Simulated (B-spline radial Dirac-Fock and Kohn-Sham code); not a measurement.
These are calculated numbers from a radial finite-basis atomic code; the model is relaxed Dirac-Fock hole states (ΔSCF) with Breit and QED corrections and a finite nucleus. Electron correlation is not included.

**Question.** Identify the element and charge state from the binding energies below (tabulated ground configuration; the least bound level is included).

```
level  binding energy (eV)
    K              30771.6
   L1               6790.4
 L2,3               6404.8
```

**Answer.** In⁴⁰⁺: Z = 49 with 9 electrons, [He] 2s2 2p5. The hydrogen-like estimate √(E/Ry) = 47.6 for the K level lies 1.4 below Z (screening lowers it, relativity raises it); the outermost level, at 6404.8 eV, fixes the charge.

**Question.** An atom or ion in its tabulated ground configuration has these computed binding energies (the last is its least bound level). Which is it?

| level | binding energy (eV) |
| --- | --- |
| K | 105689.2 |
| M3 | 5541.1 |
| M5 | 4864.9 |
| N2 | 2640.1 |
| N3 | 2426.8 |
| N4 | 2183.2 |
| N6,7 | 1862.4 |

**Answer.** Ra⁴¹⁺: Z = 88 with 47 electrons, [Kr] 4d10 4f1. The hydrogen-like estimate √(E/Ry) = 88.1 for the K level lies 0.1 above Z (screening lowers it, relativity raises it); the outermost level, at 1862.4 eV, fixes the charge.

**Question.** Identify the element and charge state from the binding energies below (tabulated ground configuration; the least bound level is included).

| level | binding energy (eV) |
| --- | --- |
| 1s | 137043.3 |
| 2s | 30597.4 |
| 2p3/2 | 24759.1 |
| 3s | 11430.4 |
| 3p1/2 | 11063.7 |
| 3p3/2 | 9801.3 |
| 3d | 9152.8 |

**Answer.** Bk⁷²⁺: Z = 97 with 25 electrons, [Ar] 3d7. The hydrogen-like estimate √(E/Ry) = 100.4 for the K level lies 3.4 above Z (screening lowers it, relativity raises it); the outermost level, at 9152.8 eV, fixes the charge.
